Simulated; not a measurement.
Values are calculated unless marked as measured or tabulated.
Neutral tennessine, configuration [Rn] 5f14 6d10 7s2 7p5 (a chosen configuration; the ground configuration is not known). Code: a radial shooting solver on a logarithmic mesh with Libxc functionals. Model: non-relativistic Kohn-Sham, BLYP, spin-polarised, spherical densities, point nucleus; open shells are filled with parallel spins first (spin-orbit coupling, left out, can overturn this in heavy ions); relativity is left out, which matters for an element this heavy.

Radial electron density D(r) = 4 pi r^2 rho(r):

```
   r/bohr * D(r) (the largest magnitude, 234, reaches the edge; | marks zero)
 0.002478 |           *
 0.002908 |              *
 0.003413 |                 *
 0.004005 |                     *
   0.0047 |                        *
 0.005471 |                            *
 0.006421 |                               *
 0.007535 |                                 *
 0.008842 |                                   *
  0.01038 |                                   *
  0.01218 |                                  *
  0.01429 |                                 *
  0.01677 |                                 *
  0.01968 |                                  *
  0.02309 |                                      *
   0.0271 |                                            *
  0.03155 |                                                 *
  0.03702 |                                                    *
  0.04345 |                                                    *
  0.05099 |                                                 *
  0.05983 |                                               *
  0.07021 |                                                *
   0.0824 |                                                   *
  0.09669 |                                                      *
   0.1135 |                                                   *
   0.1332 |                                             *
    0.155 |                                        *
   0.1819 |                                          *
   0.2135 |                                           *
   0.2505 |                                      *
    0.294 |                           *
    0.345 |                   *
   0.4049 |                  *
   0.4751 |                    *
   0.5575 |                  *
   0.6543 |            *
   0.7678 |        *
   0.8939 |      *
    1.049 |     *
    1.231 |    *
    1.445 |  *
    1.695 | *
    1.989 |*
    2.334 |*
     2.74 |*
    3.215 |*
    3.773 *
    4.392 *
    5.154 *
    6.048 *
    7.098 *
    8.329 *
    9.775 *
```

D(r) has 5 maxima, at r = 0.00981, 0.0401, 0.0975, 0.210, 0.483 bohr, and minima at 0.0160, 0.0628, 0.161, 0.377 bohr, inside which lie 1.86, 11.33, 31.89, 61.94 electrons.

Run time: the run behind this took 0.32 s of wall time on one thread (processor not recorded).
